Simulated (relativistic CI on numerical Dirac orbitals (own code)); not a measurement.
A reference radial Dirac CI calculation of Ts IX gave the lowest total energy -53314.26037 Ha in 12 SCF steps, from this input:

```
atom Ts  Z=117  charge=8  electrons=109
nucleus A=294  rms_radius_fm=6.1289
hamiltonian dirac-coulomb  breit=on  qed=on  c_scale=1
orbitals kli  potential=per-configuration
slater_scale 1
correlation none
mixing on
grid step=0.0125 r_max=36
scf mixing=0.4 start=green max_iterations=150 tolerance=2e-08 node_fill=0.05
configurations
  [Rn] 5f14 6d7 7s2
end
```

One setting was then changed (and the iteration limit cut to 81), and the output read:

```
SCF 1: [Rn] 5f14 6d7 7s2
 iter      energy (Ha)   residual   last orbital (Ha)
    1    -50897.517644   5.18e+00     -7.11674
    2    -51069.287473   2.14e+00     -5.09039
    3    -51093.384093   4.27e-01     -4.19881
    4    -51094.369315   2.06e-01     -4.19960
    5    -51094.582134   3.88e-02     -4.11561
    6    -51094.577944   1.39e-02     -4.09401
    7    -51094.581068   5.39e-03     -4.09671
    8    -51094.582756   5.01e-04     -4.09878
    9    -51094.582682   1.40e-04     -4.09857
   10    -51094.582653   4.58e-06     -4.09849
   11    -51094.582652   7.26e-08     -4.09849
   12    -51094.582652   1.30e-08     -4.09849
orbital energies (Ha): 5f5/2 -9.4064  5f7/2 -9.0663  6s -10.4502  6p1/2 -9.5204  6p3/2 -7.2437  7s -4.0985  6d3/2 -5.0970  6d5/2 -4.8207
configuration averages (Ha): Dirac-Coulomb, Breit, QED
  6d7                         -51094.582652   83.972355   46.704776
levels: no., configuration, term, J, E (cm-1), weight
   1 6d7                    4F   9/2              0.0  0.63
   2 6d7                    2P   3/2          14818.5  0.49
   3 6d7                    2D   5/2          22227.0  0.48
   4 6d7                    4F   7/2          50715.6  0.88
   5 6d7                    2H   9/2          60778.1  0.35
   6 6d7                    4F   3/2          62055.8  0.35
   7 6d7                    4P   5/2          64284.0  0.59
   8 6d7                    4P   1/2          67249.5  0.54
   9 6d7                    2H   11/2         71223.6  1.00
  10 6d7                    2G   7/2          77628.9  0.51
  11 6d7                    2F   5/2          83971.1  0.67
  12 6d7                    2D   3/2         103830.5  0.82
  13 6d7                    4F   5/2         112425.6  0.56
  14 6d7                    4P   3/2         116740.7  0.36
lowest total energy -50964.273530 Ha
end: converged
```

**Question.** Which setting was changed?
A. SCF mixing
B. start potential
C. charge
D. nuclear radius

**Answer.** D. The nuclear radius 61.289 fm. This setting is bad on purpose; its numbers may not be properties of the ion.
